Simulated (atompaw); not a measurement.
## osmium (Os) PAW (atompaw): all-electron and pseudo phase curves

- Element: osmium (Os)
- Generator: atompaw 4.2.0.5
- Type: PAW
- Functional: LDA (PW92)
- Relativity: scalar-relativistic
- Frozen core: [Kr] 4d10 4f14 5s2
- Valence charge: 14
- Reference configuration: 5p6 5d6 6s1.5 6p0 (charge +0.5)
- Partial waves: 6s (bound): rc 2.30 bohr; 6s channel at -0.35 Ry: rc 2.20 bohr; 5p (bound): rc 1.40 bohr; 6p (bound, empty): rc 2.30 bohr; 5d (bound): rc 2.20 bohr; 5d channel at 4.05 Ry: rc 2.20 bohr
- Local potential: vpsmatchnc scheme with l = 3 at 0 Ry, radius 1.80 bohr
- Core correction: smooth core density matched at 1.95 bohr
- Augmentation charge: sinc compensation charge, radius 1.85 bohr; PAW radius 2.30 bohr; waves and projectors: custom polynom2 7 10 vanderbiltortho

The phase is arctan(r·u′/u) with u = r·R(r), unwrapped; energies in Ry, scanned from -6 to 5 Ry. A pole is an energy at which the radial function vanishes at the test radius. The pseudo phase is shifted by a multiple of π to meet the all-electron one at the reference energy, and phase errors are pseudo minus all-electron; the curves can meet again beyond the range given. Levels narrower than the energy grid can be missing from the lists of poles. n/a: not evaluated, since a narrow level or a reset projector energy made the automatic matching unsafe.

| channel | radius (bohr) | reference energy (Ry) | poles, all-electron | poles, pseudo | unbroken range about the reference energy with phases within 0.05 rad | phase error 1 Ry above the reference energy (rad) |
| --- | --- | --- | --- | --- | --- | --- |
| s | 2.30 | -0.72 | 3.11 | -5.45, 3.21 | n/a | n/a |
| p | 2.30 | -0.31 | -3.88 | -3.88, 1.08 | below 0.3 | -0.521 |
| d | 2.30 | -0.76 | 0.08 | 0.07 | the whole range | -0.003 |

Note: ghost states, extra bound levels that the all-electron valence spectrum of the same l lacks: s at -74.5 eV, s at -42.3 eV. A true bound ghost makes a file unfit for plane-wave use.

Phases in the s channel:

```csv
E (Ry),all-electron,pseudo
-6.00,1.381,7.633
-5.76,1.373,7.615
-5.52,1.365,7.399
-5.28,1.357,4.518
-5.04,1.348,4.494
-4.80,1.339,4.480
-4.56,1.330,4.468
-4.32,1.319,4.456
-4.08,1.308,4.443
-3.84,1.295,4.429
-3.60,1.280,4.411
-3.36,1.263,4.386
-3.12,1.244,3.741
-2.88,1.221,1.235
-2.64,1.193,1.199
-2.40,1.160,1.163
-2.16,1.118,1.120
-1.92,1.064,1.065
-1.68,0.993,0.994
-1.44,0.895,0.895
-1.20,0.755,0.755
-0.96,0.547,0.547
-0.72,0.244,0.244
-0.48,-0.144,-0.144
-0.24,-0.526,-0.526
0.00,-0.818,-0.818
0.24,-1.017,-1.017
0.48,-1.152,-1.152
0.72,-1.247,-1.247
0.96,-1.317,-1.316
1.20,-1.370,-1.369
1.44,-1.412,-1.411
1.68,-1.446,-1.445
1.92,-1.475,-1.473
2.16,-1.499,-1.496
2.40,-1.520,-1.517
2.64,-1.539,-1.535
2.88,-1.556,-1.551
3.12,-1.571,-1.566
3.36,-1.586,-1.579
3.60,-1.599,-1.592
3.84,-1.612,-1.603
4.08,-1.625,-1.615
4.32,-1.638,-1.625
4.56,-1.650,-1.636
4.80,-1.663,-1.646
```

Timing: the atompaw run behind this took 19 s on one thread (processor not recorded).
